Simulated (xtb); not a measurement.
OPb (SMILES [O]=[Pb]), singlet, from a rough starting geometry (GFN-xTB shapes and energies of metal compounds can be far from the true ones).

xtb was given this input:
```
$ xtb mol.xyz --gfn 2 --opt vtight --json

# file mol.xyz
2

Pb     0.02815577     0.02185838    -0.90533198
O     -0.02972910    -0.00723456     1.01394767
```

What does this run give for the dipole moment, HOMO-LUMO gap, total energy at the end of the optimisation?


```
Quantity                                          Value
-------------------------------------------  ----------
dipole moment                                    6.92 D
HOMO-LUMO gap                                   3.12 eV
total energy at the end of the optimisation  -6.3079 Eh
```
